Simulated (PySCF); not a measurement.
# Finite-field polarisability of Rn²⁺ (radon, charge +2)

[Xe] 4f14 5d10 6s2 6p4, high-spin 3P determinant. All numbers are calculated (PySCF 2.14, the spin-free X2C one-electron Hamiltonian (Gaussian nucleus), in aug-cc-pVTZ-DK3). Frozen: [Xe] 4f14 5d10. Energy changes in a uniform field (μhartree):

```json
{"axis": "x", "F (au)": "0.0037", "HF": "-102.076", "MP2": "-102.694", "CCSD": "-102.662", "CCSD(T)": "-102.727"}
{"axis": "x", "F (au)": "0.0074", "HF": "-408.350", "MP2": "-410.821", "CCSD": "-410.692", "CCSD(T)": "-410.954"}
{"axis": "y", "F (au)": "0.0036", "HF": "-101.512", "MP2": "-102.303", "CCSD": "-102.095", "CCSD(T)": "-102.231"}
{"axis": "y", "F (au)": "0.0072", "HF": "-406.124", "MP2": "-409.291", "CCSD": "-408.459", "CCSD(T)": "-409.006"}
```

By symmetry the remaining axis equals x.

(1) Derive α along x at CCSD(T) from the two fields.

(2) And the mean polarisability at each level?

Spin-orbit coupling is strong in this species (close to jj coupling), so the high-spin LS determinant is a model state, not a physical level.

## Answers

(1) With ΔE = −αF²/2 − γF⁴/24, α = −(16 ΔE(F) − ΔE(2F))/(6F²) = 15.01 bohr³.

(2) The components xx, yy, zz at CCSD(T) are 15.01, 15.78, 15.01, the third axis being equal by symmetry to one of the two computed. Means: HF 15.16, MP2 15.26, CCSD 15.25, CCSD(T) 15.26 bohr³.
